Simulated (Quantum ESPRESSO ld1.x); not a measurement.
The numbers below are computed, except where a source is named.
Task: These are the eigenvalues of the occupied orbitals of an atom or ion with whole-number occupations (hartree). Code: ld1.x of Quantum ESPRESSO 7.5. Model: scalar-relativistic Kohn-Sham, LDA (Slater exchange, VWN5 correlation), spin-polarised, spherical densities, point nucleus.

| orbital | eigenvalue |
|---|---|
| 1s up | -4736.74 |
| 1s down | -4736.74 |
| 2s up | -900.557 |
| 2s down | -900.555 |
| 2p up | -735.801 |
| 2p down | -735.799 |
| 3s up | -230.636 |
| 3s down | -230.606 |
| 3p up | -185.414 |
| 3p down | -185.384 |
| 3d up | -148.922 |
| 3d down | -148.897 |
| 4s up | -60.3590 |
| 4s down | -60.3368 |
| 4p up | -45.6250 |
| 4p down | -45.6044 |
| 4d up | -31.7615 |
| 4d down | -31.7389 |
| 4f up | -17.3834 |
| 4f down | -17.3519 |
| 5s up | -13.8821 |
| 5s down | -13.7845 |
| 5p up | -9.22568 |
| 5p down | -9.10357 |
| 5d up | -4.59196 |
| 5d down | -4.44922 |
| 6s up | -2.21635 |
| 6s down | -2.08294 |
| 6p up | -1.09106 |
| 6p down | -0.99217 |
| 5f up | -0.40111 |
| 7s up | -0.23312 |
| 7s down | -0.20548 |
| 7p up | -0.08133 |

Which element is it, and in what charge state? The configuration may be excited. Open shells, if any, are filled with parallel spins first.

Result: Z = 96, curium, charge 0: Cm in [Rn] 5f7 7s2 7p1. The list shows which subshells hold electrons but not how many an open one holds; the 1s level, -4736.7 hartree, gives Z - s = 97.3 by -(Z - s)^2/2, which with screening and relativity narrows Z to a few neighbours, and the depths of the outer levels then fix element, charge and occupations together.

Cost: the calculation behind this took 2.3 s on one thread (processor not recorded).
